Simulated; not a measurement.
Reactions of `N[SiH](O)CBr`.

Calculated with an electronic-structure code (gas phase, PBE0-D4/def2-TZVP geometries, no zero-point term in ΔE). CBS: MP2 limit from def2 TZ/QZ plus the TZ coupled-cluster correction, frozen cores. This one scheme is used for every species. DFT in def2-TZVPP. For Br outer-core shells are correlated without core-valence functions, which leaves a few kJ/mol of doubt a bond. Scalar relativity is left out up to krypton. Each species was taken in one conformer, which may not be the lowest.

```csv
reaction,CCSD(T)/CBS(def2) (kcal/mol)
`N[SiH](O)CBr` + `N[SiH](Cl)Cl` → `N[SiH](O)[Si](N)(Cl)Cl` + `CBr`,?
`N[SiH](O)CBr` + CH₃SH → `CS[SiH](N)O` + `CBr`,-15.6
`N[SiH](O)CBr` + NH₃ → `N[SiH](N)O` + `CBr`,-16.6
`N[SiH](O)CBr` + `N[SiH](O)F` → `N[Si@H](F)O[Si@@H](N)O` + `CBr`,-32.9
`N[SiH](O)CBr` + HCl → `N[SiH](O)CCl` + HBr,1.9
```

Task: Fill in the missing values. (Best estimate.)

Result: the program gave: `N[SiH](O)CBr` + `N[SiH](Cl)Cl` → `N[SiH](O)[Si](N)(Cl)Cl` + `CBr`: +1.7 kcal/mol.

Largest T1 diagnostic: 0.011, for `N[Si@H](F)O[Si@@H](N)O`.

Wall times of runs on species here: PBE0-D4/def2-TZVP relaxation (13 runs), 0.65 s to 3.5 min each. They ran on 2 to 4 threads of various AMD EPYC, Arm Neoverse and Intel Xeon processors (where recorded), plus one NVIDIA H100 GPU for 3 of the runs. Some shared hosts and GPUs; development build.
